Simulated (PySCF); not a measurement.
Isomers of C6H7Cl3OZr (singlet state), from PBE0-D3(BJ)/def2-SVP geometry optimisation, gas phase, def2 core potentials past Kr (PySCF). One conformer each, no zero-point energy, no frequencies.

Task: Which is lower in electronic energy at this level?
A. Zr(C5H4CH2OH)Cl3, `OC[c-]12->[Zr+]345([Cl])([Cl])([Cl])<-[cH]([cH]->3[cH]->41)[cH]->52`: A = 771.1, B = 456.0, C = 438.7 MHz, dipole 4.58 D
B. Zr(C5H4OMe)Cl3 (`CO[c-]12->[Zr+]345([Cl])([Cl])([Cl])<-[cH]([cH]->3[cH]->41)[cH]->52`): A = 756.9, B = 497.6, C = 476.1 MHz, dipole 4.74 D

Result: A. That is `OC[c-]12->[Zr+]345([Cl])([Cl])([Cl])<-[cH]([cH]->3[cH]->41)[cH]->52` (Zr(C5H4CH2OH)Cl3), 5.2 kcal/mol below the other.

| SMILES | mapped SMILES | E (Eh) | relative (kcal/mol) | relative (kJ/mol) | dipole (D) |
| --- | --- | --- | --- | --- | --- |
| OC[c-]12->[Zr+]345([Cl])([Cl])([Cl])<-[cH]([cH]->3[cH]->41)[cH]->52 | – | -1734.55767 | 0.0 | 0.0 | 4.58 |
| CO[c-]12->[Zr+]345([Cl])([Cl])([Cl])<-[cH]([cH]->3[cH]->41)[cH]->52 | – | -1734.54932 | 5.2 | 21.9 | 4.74 |

Run times: of two timed runs behind this (PBE0-D3(BJ)/def2-SVP geometry optimisation; inputs of 18 atoms), the shorter took 18 min of wall time and the longer 19 min, on one thread of Intel Xeon at 2.5 GHz. The hosts were shared, so the times are rough.
